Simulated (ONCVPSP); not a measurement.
LDA (Perdew-Wang 92) ONCV dataset for Am, scalar-relativistic all-electron reference.

```json
{
  "Element": "americium (Am)",
  "Generator": "ONCVPSP 4.0.1",
  "Type": "optimised norm-conserving Vanderbilt (ONCV)",
  "Functional": "LDA (Perdew-Wang 92)",
  "Relativity": "scalar-relativistic",
  "Frozen core": "[Xe] 4f14 5d10",
  "Valence charge": "17",
  "Reference configuration": "5f7 6s2 6p6 6d0.5 7s1.5",
  "Partial waves": "6s+7s: rc 2.10 bohr, ncon 4, nbas 7, qcut 5.5 1/bohr, 2 projectors; 6p: rc 2.50 bohr, ncon 3, nbas 7, qcut 6.3 1/bohr, 1 projector; 6d: rc 0.90 bohr, ncon 3, nbas 8, qcut 9.2 1/bohr, 2 projectors, debl 0.7 Ha; 5f: rc 1.85 bohr, ncon 5, nbas 10, qcut 11 1/bohr, 2 projectors, debl 2.1 Ha",
  "Local potential": "polynomial inside 0.90 bohr (lpopt 5, dvloc0 0 Ha)",
  "Core correction": "polynomial model core, fcfact 0.45"
}
```

All-electron outer shells of the reference configuration (LDA (PZ), scalar-relativistic, ld1.x):

```csv
shell,level (eV),outermost node (bohr),outermost maximum (bohr)
5d,-110.96,0.41,0.75
6s,-50.79,0.73,1.26
6p,-22.77,0.83,1.52
7s,-3.99,1.66,3.39
5f,-2.43,0.41,0.96
6d,-1.24,1.01,2.48
7p,-1.00,2.15,5.19
```

(1) Does this generation succeed?

## Answers

(1) No. ONCVPSP 4.0.1 stopped with "oncvpsp: lschvkbb ERROR 3 2 100": the bound-state solver with the separable projectors failed. The 6d radius of 0.90 bohr lies inside the outermost node of the all-electron wave at 1.01 bohr.

The ONCVPSP run behind this lasted 1.9 s of wall time on one thread (processor not recorded).
